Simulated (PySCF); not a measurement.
C4H8BF, SMILES F/C=C\B(C)C.

Geometry optimised at B3LYP-D3(BJ)/def2-SVP. The structure was generated by enumeration; whether it is a known compound was not checked. Other conformers were not sampled.

Two levels are set side by side: TDDFT-PBE/def2-SVPD (PySCF) and TDDFT-PBE0/def2-SVPD (PySCF). Vertical, same geometry. The lowest singlet is HOMO−1→LUMO 97 % with PBE and HOMO−1→LUMO 96 % with the other functional; states are paired by order. Differences are taken from unrounded values.

```tsv
quantity	TDDFT-PBE0
lowest singlet excitation (eV)	5.57
lowest triplet excitation (TDA) (eV)	3.68
first bright state (f over 0.05) (eV)	5.94
its oscillator strength	0.30
```

Question: What does TDDFT-PBE give, and how far is it from TDDFT-PBE0? (The exact figures need the calculation; the answer reports its results.)

Answer: 
```json
[
 {"quantity": "lowest singlet excitation (eV)", "TDDFT-PBE": "4.90", "TDDFT-PBE minus TDDFT-PBE0": "-0.67"},
 {"quantity": "lowest triplet excitation (TDA) (eV)", "TDDFT-PBE": "3.70", "TDDFT-PBE minus TDDFT-PBE0": "0.02"},
 {"quantity": "first bright state (f over 0.05) (eV)", "TDDFT-PBE": "5.57", "TDDFT-PBE minus TDDFT-PBE0": "-0.38"},
 {"quantity": "its oscillator strength", "TDDFT-PBE": "0.27", "TDDFT-PBE minus TDDFT-PBE0": "-0.04"}
]
```

A lower first singlet is the usual sign of a functional without exact exchange. Differences between two approximate levels are no errors against the true value.

Rough cost on one machine, each run with all the roots and properties that it gave: TDDFT-PBE0 against TDDFT-PBE about 4 times.
